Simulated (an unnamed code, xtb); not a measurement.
One start, two levels: Pb2Br2, start arrangement: both ligands on one centre, atom Pb1.

```xyz
4

Pb    -0.0201    -0.0426    -0.0448
Pb     0.8823     1.8702     1.9685
Br    -0.5527     0.7809    -2.5174
Br    -0.3095    -2.6085     0.5937
```
Charge 0, spin multiplicity 1.

With GFN2-xTB (xtb 6.7.1) the first stationary point (not proven a minimum (small imaginary modes left: 10i cm⁻¹)) lies 4.08 kcal/mol below the start; the network of the start is kept, and the end is planar, 3 bonds (2 Br with 1 neighbour, 1 Pb with 1 neighbour, 1 Pb with 3 neighbours); point group C2v.

Q: What does PBE0-D3(BJ)/def2-TZVP with def2 ECPs, restricted (unnamed code) give from the same start?

A: The same connectivity: the first stationary point (very flat minimum (lowest mode 10 cm⁻¹; its symmetry is not resolved)) lies 3.69 kcal/mol below the start; the network of the start is kept, and the end is planar, 3 bonds (2 Br with 1 neighbour, 1 Pb with 1 neighbour, 1 Pb with 3 neighbours); point group C2v.
Bonds (Å): Pb1–Pb2 2.843, Pb1–Br3 2.584, Pb1–Br4 2.584; angles (°): Pb2–Pb1–Br3 128.6, Pb2–Pb1–Br4 128.6, Br3–Pb1–Br4 102.9. Spin–orbit coupling is left out, which matters for heavy atoms.
PBE0-D3(BJ): Another start of this set ends 48.2 kcal/mol lower at this level (three-dimensional, 5 bonds (2 Br with 2 neighbours, 2 Pb with 3 neighbours); C2v). Bonds are judged by distance (1.2 times the sum of covalent radii, 1.32 for bridging hydrogen, 1.5 where pieces are held stiffly; atoms across a flat four-ring of two O, N, S or halogen bridges, and doubly bridged s-block atoms, are not joined).
